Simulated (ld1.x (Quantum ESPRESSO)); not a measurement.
BLYP ultrasoft dataset for bismuth (Bi), scalar-relativistic all-electron reference.

Input for ld1.x (Quantum ESPRESSO) 7.5:

```
&input
   title='Bi', zed=83., rel=1, dft='BLYP', iswitch=3,
   config='[Xe] 4f14 5d10 6s2 6p3',
   nld=3, rlderiv=3.20, eminld=-4.0, emaxld=5.0, deld=0.02
 /
 &inputp
   pseudotype=3, tm=.true., lloc=-1, rcloc=2.80,
   nlcc=.true., new_core_ps=.true.,
   which_augfun='PSQ', rmatch_augfun_nc=.true.,
   file_pseudopw='Bi.UPF', file_wfcaegen='ae.wfc', file_wfcncgen='nc.wfc', file_beta='beta', file_chi='chi', file_wfcusgen='us.wfc'
 /
6
6S  1  0   2.00   0.00  1.50  1.85  0.0
6S  1  0   0.00  -0.65  1.50  1.85  0.0
6P  2  1   3.00   0.00  2.25  2.95  0.0
6P  2  1   0.00   3.80  2.25  2.95  0.0
5D  3  2  10.00   0.00  1.75  2.30  0.0
5D  3  2   0.00   2.00  1.75  2.30  0.0
 &test
   configts(1)='5d10 6s2 6p3'
 /
```

Command:

```bash
ld1.x < Bi.in > Bi.out
```

Output (shortened: banner, matrices, multipoles, cross overlaps and the repeated all-electron block are left out):

```
Program LD1 v.7.5
     --------------------------- All-electron run ----------------------------

     Bi
     scalar relativistic calculation

     atomic number is 83.00
     dft =BLYP   lsd =0 sic =0 latt =0  beta=0.20 tr2=1.0E-14
     Exchange-correlation= BLYP
                           (   1   3   1   3   0   0   0)
     mesh =1283 r(mesh) = 100.09897 a.u. xmin = -7.00 dx = 0.01250
     1 Ry =  13.60569312 eV, c = 137.03599908

     n l     nl                  e(Ry)          e(Ha)          e(eV)
     1 0     1S 1( 2.00)     -6666.1098     -3333.0549    -90697.0448
     2 0     2S 1( 2.00)     -1197.7006      -598.8503    -16295.5468
     2 1     2P 1( 6.00)     -1024.2977      -512.1489    -13936.2808
     3 0     3S 1( 2.00)      -289.0844      -144.5422     -3933.1941
     3 1     3P 1( 6.00)      -239.5626      -119.7813     -3259.4158
     4 0     4S 1( 2.00)       -66.3232       -33.1616      -902.3726
     4 1     4P 1( 6.00)       -50.1028       -25.0514      -681.6840
     3 2     3D 1(10.00)      -189.8932       -94.9466     -2583.6292
     5 0     5S 1( 2.00)       -11.5856        -5.7928      -157.6305
     5 1     5P 1( 6.00)        -7.0283        -3.5141       -95.6242
     4 2     4D 1(10.00)       -31.5869       -15.7934      -429.7613
     4 3     4F 1(14.00)       -11.1976        -5.5988      -152.3510
     5 2     5D 1(10.00)        -1.9733        -0.9866       -26.8476
     6 0     6S 1( 2.00)        -1.0565        -0.5282       -14.3741
     6 1     6P 1( 3.00)        -0.3277        -0.1639        -4.4591

     final scf error:  1.4E-15 reached in  31 iterations

     Etot =  -43063.727668 Ry,  -21531.863834 Ha, -585911.863384 eV

     Ekin =   48868.848026 Ry,   24434.424013 Ha,  664894.549515 eV
     Encl = -107665.260836 Ry,  -53832.630418 Ha,-1464860.498944 eV
     Eh   =   16523.907128 Ry,    8261.953564 Ha,  224819.209570 eV
     Exc  =    -791.221985 Ry,    -395.610993 Ha,  -10765.123526 eV

     normalization and overlap integrals

     s(1S/1S) =  1.000000  <r> =   0.0158  <r2> =    0.0003  r(max) =   0.0096
     s(2S/2S) =  1.000000  <r> =   0.0665  <r2> =    0.0052  r(max) =   0.0561
     s(2P/2P) =  1.000000  <r> =   0.0605  <r2> =    0.0045  r(max) =   0.0471
     s(3S/3S) =  1.000000  <r> =   0.1716  <r2> =    0.0337  r(max) =   0.1582
     s(3P/3P) =  1.000000  <r> =   0.1737  <r2> =    0.0350  r(max) =   0.1582
     s(4S/4S) =  1.000000  <r> =   0.3770  <r2> =    0.1604  r(max) =   0.3565
     s(4P/4P) =  1.000000  <r> =   0.4026  <r2> =    0.1841  r(max) =   0.3748
     s(3D/3D) =  1.000000  <r> =   0.1575  <r2> =    0.0290  r(max) =   0.1295
     s(5S/5S) =  1.000000  <r> =   0.8304  <r2> =    0.7723  r(max) =   0.7739
     s(5P/5P) =  1.000000  <r> =   0.9479  <r2> =    1.0128  r(max) =   0.8553
     s(4D/4D) =  1.000000  <r> =   0.4225  <r2> =    0.2059  r(max) =   0.3795
     s(4F/4F) =  1.000000  <r> =   0.4411  <r2> =    0.2322  r(max) =   0.3434
     s(5D/5D) =  1.000000  <r> =   1.2358  <r2> =    1.7699  r(max) =   1.0316
     s(6S/6S) =  1.000000  <r> =   2.1708  <r2> =    5.3405  r(max) =   1.8564
     s(6P/6P) =  1.000000  <r> =   3.0756  <r2> =   11.0072  r(max) =   2.4441

     ------------------------ End of All-electron run ------------------------

     --------------------- Generating US pseudopotential ---------------------

      Generating local potential from pseudized AE potential:
      Matching radius rcloc =   2.8000

      Local pseudo, rcloc= 2.804 Estimated cut-off energy=     3.18 Ry

      Computing core charge for nlcc:

       r > 0.86 : true rho core
      Core charge pseudized with two Bessel functions
      Integrated core pseudo-charge :  21.20
      Wfc-us  6S rcutus= 1.833  Estimated cut-off energy=    13.09 Ry
      Wfc-us  6S rcutus= 1.833  Estimated cut-off energy=    13.61 Ry
      Wfc-us  6P rcutus= 2.948  Estimated cut-off energy=     8.92 Ry
      Wfc-us  6P rcutus= 2.948  Estimated cut-off energy=     8.50 Ry
      Wfc-us  5D rcutus= 2.296  Estimated cut-off energy=    23.39 Ry
      Wfc-us  5D rcutus= 2.296  Estimated cut-off energy=    20.63 Ry

     Q pseudized with Bessel functions
     Expected ecutrho=     131.3501 due to l1=  2   l2=  2

     ------------------- End of pseudopotential generation -------------------

     Computing logarithmic derivative in   3.19769
     Computing logarithmic derivative in   3.19769
     Computing the partial wave expansion
     R is outside the sphere for l=    0 j= 0.00
     R is outside the sphere for l=    0 j= 0.00
     R is outside the sphere for l=    1 j= 0.00
     R is outside the sphere for l=    1 j= 0.00
     R is outside the sphere for l=    2 j= 0.00
     R is outside the sphere for l=    2 j= 0.00

     ---------------------- Testing the pseudopotential ----------------------

     Bi
     scalar relativistic calculation

     atomic number is 83.00   valence charge is 15.00
     dft =BLYP   lsd =0 sic =0 latt =0  beta=0.20 tr2=1.0E-14
     mesh =1283 r(mesh) = 100.09897 xmin = -7.00 dx = 0.01250

     n l     nl             e AE (Ry)        e PS (Ry)    De AE-PS (Ry)
     3 2     5D   1(10.00)       -1.97326       -1.97326       -0.00000
     1 0     6S   1( 2.00)       -1.05647       -1.05647        0.00000
     2 1     6P   1( 3.00)       -0.32774       -0.32774        0.00000

     eps = 7.8E-15  iter =  4

     Etot =  -43063.727668 Ry,  -21531.863834 Ha, -585911.863384 eV
     Etotps =  -203.594862 Ry,    -101.797431 Ha,   -2770.049211 eV

     Ekin =      21.732352 Ry,      10.866176 Ha,     295.683711 eV
     Encl =    -267.447079 Ry,    -133.723539 Ha,   -3638.802882 eV
     Ehrt =     124.536220 Ry,      62.268110 Ha,    1694.401586 eV
     Ecxc =     -82.993607 Ry,     -41.496803 Ha,   -1129.185541 eV
     (Ecc =     -58.811175 Ry,     -29.405587 Ha,    -800.166799 eV)
     Epseu=       0.577252 Ry,       0.288626 Ha,       7.853916 eV

     ---------------------- End of pseudopotential test ----------------------
```

Generation and configuration tests took about 3 s on one core of a shared server CPU.

Transferability test of the new file with ld1.x, input:

```
&input
   title='Bi', zed=83., rel=1, dft='BLYP', iswitch=2,
   config='[Xe] 4f14 5d10 6s2 6p3'
 /
 &test
   file_pseudo='Bi.UPF', nconf=8,
   configts(1)='5d10 6s2 6p3',
   configts(2)='5d10 6s2 6p2',
   configts(3)='5d10 6s2 6p1',
   configts(4)='5d10 6s2 6p0',
   configts(5)='5d10 6s2 6p3.3',
   configts(6)='5d10 6s1 6p4',
   configts(7)='5d9 6s2 6p4',
   configts(8)='5d10 6s1 6p0'
 /
```

```bash
ld1.x < Bi.test.in > Bi.test.out
```

Pseudopotential blocks of its output, shortened (energy terms left out; the distinct warnings before each block abridged to one line each):

```
     ---------------------- Testing the pseudopotential ----------------------

     n l     nl             e AE (Ry)        e PS (Ry)    De AE-PS (Ry)
     3 2     5D   1(10.00)       -1.97326       -1.97326       -0.00000
     1 0     6S   1( 2.00)       -1.05647       -1.05647        0.00000
     2 1     6P   1( 3.00)       -0.32774       -0.32774        0.00000

     eps = 9.7E-15  iter =  5

     Etot =  -43063.727668 Ry,  -21531.863834 Ha, -585911.863384 eV
     Etotps =  -203.594862 Ry,    -101.797431 Ha,   -2770.049210 eV

     ---------------------- End of pseudopotential test ----------------------

          Warning: n=3, l=2 expected 0 nodes, found 1
     ---------------------- Testing the pseudopotential ----------------------

     n l     nl             e AE (Ry)        e PS (Ry)    De AE-PS (Ry)
     3 2     5D   1(10.00)       -2.56863       -2.57593        0.00730  !
     1 0     6S   1( 2.00)       -1.61837       -1.62154        0.00317
     2 1     6P   1( 2.00)       -0.83609       -0.83694        0.00085

     eps = 6.1E-15  iter = 17

     Etot =  -43063.152742 Ry,  -21531.576371 Ha, -585904.041118 eV
     Etotps =  -203.019156 Ry,    -101.509578 Ha,   -2762.216341 eV
     dEtot_ae =       0.574926 Ry
     dEtot_ps =       0.575705 Ry,   Delta E=      -0.000779 Ry

     ---------------------- End of pseudopotential test ----------------------

          ---------------------- Testing the pseudopotential ----------------------

     n l     nl             e AE (Ry)        e PS (Ry)    De AE-PS (Ry)
     3 2     5D   1(10.00)       -3.25517       -3.26449        0.00933  !
     1 0     6S   1( 2.00)       -2.25344       -2.25751        0.00407
     2 1     6P   1( 1.00)       -1.41224       -1.41178       -0.00045

     eps = 2.6E-15  iter = 12

     Etot =  -43062.033896 Ry,  -21531.016948 Ha, -585888.818438 eV
     Etotps =  -201.899325 Ry,    -100.949663 Ha,   -2746.980259 eV
     dEtot_ae =       1.693772 Ry
     dEtot_ps =       1.695537 Ry,   Delta E=      -0.001764 Ry

     ---------------------- End of pseudopotential test ----------------------

          ---------------------- Testing the pseudopotential ----------------------

     n l     nl             e AE (Ry)        e PS (Ry)    De AE-PS (Ry)
     3 2     5D   1(10.00)       -4.01134       -3.99943       -0.01190  !
     1 0     6S   1( 2.00)       -2.94194       -2.93924       -0.00271
     2 1     6P   1( 0.00)       -2.03937       -2.06178        0.02242  !

     eps = 2.7E-15  iter = 14

     Etot =  -43060.312751 Ry,  -21530.156375 Ha, -585865.401068 eV
     Etotps =  -200.175476 Ry,    -100.087738 Ha,   -2723.526091 eV
     dEtot_ae =       3.414917 Ry
     dEtot_ps =       3.419386 Ry,   Delta E=      -0.004469 Ry

     ---------------------- End of pseudopotential test ----------------------

          ---------------------- Testing the pseudopotential ----------------------

     n l     nl             e AE (Ry)        e PS (Ry)    De AE-PS (Ry)
     3 2     5D   1(10.00)       -1.81843       -1.81632       -0.00211
     1 0     6S   1( 2.00)       -0.90783       -0.90700       -0.00083
     2 1     6P   1( 3.30)       -0.19317       -0.19289       -0.00028

     eps = 9.8E-15  iter = 12

     Etot =  -43063.805517 Ry,  -21531.902758 Ha, -585912.922568 eV
     Etotps =  -203.672703 Ry,    -101.836351 Ha,   -2771.108289 eV
     dEtot_ae =      -0.077849 Ry
     dEtot_ps =      -0.077841 Ry,   Delta E=      -0.000008 Ry

     ---------------------- End of pseudopotential test ----------------------

          Warning: n=1, l=0 expected 0 nodes, found 1
     Warning: n=2, l=1 expected 0 nodes, found 1
     ---------------------- Testing the pseudopotential ----------------------

     n l     nl             e AE (Ry)        e PS (Ry)    De AE-PS (Ry)
     3 2     5D   1(10.00)       -2.09135       -2.09542        0.00407
     1 0     6S   1( 1.00)       -1.13193       -1.13761        0.00569  !
     2 1     6P   1( 4.00)       -0.37481       -0.37727        0.00246

     eps = 8.3E-15  iter = 31

     Etot =  -43062.984656 Ry,  -21531.492328 Ha, -585901.754192 eV
     Etotps =  -202.850147 Ry,    -101.425074 Ha,   -2759.916856 eV
     dEtot_ae =       0.743012 Ry
     dEtot_ps =       0.744714 Ry,   Delta E=      -0.001702 Ry

     ---------------------- End of pseudopotential test ----------------------

          BEWARE! Errors in PS-KS equations
     ---------------------- Testing the pseudopotential ----------------------

     n l     nl             e AE (Ry)        e PS (Ry)    De AE-PS (Ry)
     3 2     5D   1( 9.00)       -2.29811       -3.06266        0.76455  !
     1 0     6S   1( 2.00)       -1.19815       -1.68087        0.48272  !
     2 1     6P   1( 4.00)       -0.39902       -0.39902        0.00000

     eps = 7.7E-25  iter =  6

     Etot =  -43061.955699 Ry,  -21530.977850 Ha, -585887.754520 eV
     Etotps =   -91.332910 Ry,     -45.666455 Ha,   -1242.647549 eV
     dEtot_ae =       1.771969 Ry
     dEtot_ps =     112.261951 Ry,   Delta E=    -110.489983 Ry

     ---------------------- End of pseudopotential test ----------------------

          ---------------------- Testing the pseudopotential ----------------------

     n l     nl             e AE (Ry)        e PS (Ry)    De AE-PS (Ry)
     3 2     5D   1(10.00)       -4.94126       -4.92937       -0.01189  !
     1 0     6S   1( 1.00)       -3.75184       -3.75246        0.00062
     2 1     6P   1( 0.00)       -2.77055       -2.76893       -0.00162

     eps = 3.0E-15  iter = 11

     Etot =  -43056.970049 Ry,  -21528.485024 Ha, -585819.921292 eV
     Etotps =  -196.832765 Ry,     -98.416382 Ha,   -2678.046197 eV
     dEtot_ae =       6.757619 Ry
     dEtot_ps =       6.762097 Ry,   Delta E=      -0.004478 Ry

     ---------------------- End of pseudopotential test ----------------------
```
